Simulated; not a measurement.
Values are calculated unless marked as measured or tabulated.
Neutral radium inside a hard spherical wall (all orbitals vanish at R), configuration held at [Rn] 7s2 and not refilled when levels cross. Level of theory: scalar-relativistic Kohn-Sham, PBEsol, spin-polarised, spherical densities, finite nucleus; Fermi nuclear charge, rms radius 5.7211 fm (a radial shooting solver on a logarithmic mesh with Libxc functionals). Eigenvalues in eV for spin up, with the zero of energy where the potential of the charges vanishes at infinity; a dash marks a level that is unbound or too diffuse for the functional's potential to be trusted. A positive occupied level is held by the wall or, in an anion where self-interaction has pushed it up, behind a barrier. The pressure on the wall is -dE/dV.

[
 {"R (bohr)": "free", "E (hartree)": "-24956.6577", "kinetic (hartree)": "28817.556", "e(5d)": "-69.204", "e(6s)": "-34.984", "e(6p)": "-16.614", "e(7s)": "-3.305", "e(6d, empty)": "-1.331", "e(7p, empty)": "-0.992", "pressure (GPa)": "0"},
 {"R (bohr)": "20", "E (hartree)": "-24956.6577", "kinetic (hartree)": "28817.556", "e(5d)": "-69.204", "e(6s)": "-34.984", "e(6p)": "-16.614", "e(7s)": "-3.305", "e(6d, empty)": "-1.331", "e(7p, empty)": "-0.990", "pressure (GPa)": "< 0.0001"},
 {"R (bohr)": "15", "E (hartree)": "-24956.6576", "kinetic (hartree)": "28817.557", "e(5d)": "-69.197", "e(6s)": "-34.977", "e(6p)": "-16.608", "e(7s)": "-3.300", "e(6d, empty)": "-1.324", "e(7p, empty)": "-0.956", "pressure (GPa)": "0.000549"},
 {"R (bohr)": "12", "E (hartree)": "-24956.6567", "kinetic (hartree)": "28817.566", "e(5d)": "-69.132", "e(6s)": "-34.914", "e(6p)": "-16.546", "e(7s)": "-3.252", "e(6d, empty)": "-1.261", "e(7p, empty)": "-0.793", "pressure (GPa)": "0.0136"},
 {"R (bohr)": "8", "E (hartree)": "-24956.6262", "kinetic (hartree)": "28817.756", "e(5d)": "-68.215", "e(6s)": "-34.023", "e(6p)": "-15.699", "e(7s)": "-2.365", "e(6d, empty)": "-0.385", "e(7p, empty)": "1.047", "pressure (GPa)": "0.991"},
 {"R (bohr)": "7", "E (hartree)": "-24956.5829", "kinetic (hartree)": "28817.968", "e(5d)": "-67.487", "e(6s)": "-33.331", "e(6p)": "-15.055", "e(7s)": "-1.425", "e(6d, empty)": "0.385", "e(7p, empty)": "2.765", "pressure (GPa)": "3.11"},
 {"R (bohr)": "6", "E (hartree)": "-24956.4753", "kinetic (hartree)": "28818.451", "e(5d)": "-66.239", "e(6s)": "-32.181", "e(6p)": "-14.002", "e(7s)": "0.577", "e(6d, empty)": "1.824", "e(7p, empty)": "6.188", "pressure (GPa)": "10.9"},
 {"R (bohr)": "4", "E (hartree)": "-24955.1354", "kinetic (hartree)": "28824.121", "e(5d)": "-57.667", "e(6s)": "-25.086", "e(6p)": "-7.046", "e(7s)": "18.915", "e(6d, empty)": "12.664", "e(7p, empty)": "32.620", "pressure (GPa)": "280"},
 {"R (bohr)": "3", "E (hartree)": "-24950.4886", "kinetic (hartree)": "28841.581", "e(5d)": "-41.890", "e(6s)": "-11.402", "e(6p)": "9.360", "e(7s)": "65.118", "e(6d, empty)": "37.956", "e(7p, empty)": "90.049", "pressure (GPa)": "2500"},
 {"R (bohr)": "2.5", "E (hartree)": "-24942.4913", "kinetic (hartree)": "28869.310", "e(5d)": "-25.357", "e(6s)": "7.048", "e(6p)": "33.253", "e(7s)": "128.13", "e(6d, empty)": "72.823", "e(7p, empty)": "163.67", "pressure (GPa)": "9450"},
 {"R (bohr)": "1.5", "E (hartree)": "-24832.7110", "kinetic (hartree)": "29208.457", "e(5d)": "98.229", "e(6s)": "231.35", "e(6p)": "304.94", "e(7s)": "690.02", "e(6d, empty)": "399.60", "e(7p, empty)": "778.14", "pressure (GPa)": "345000"}
]

Cost: 11 timed runs behind this took 0.36 to 0.44 s of wall time each (median 0.39 s), on one thread (processor not recorded).
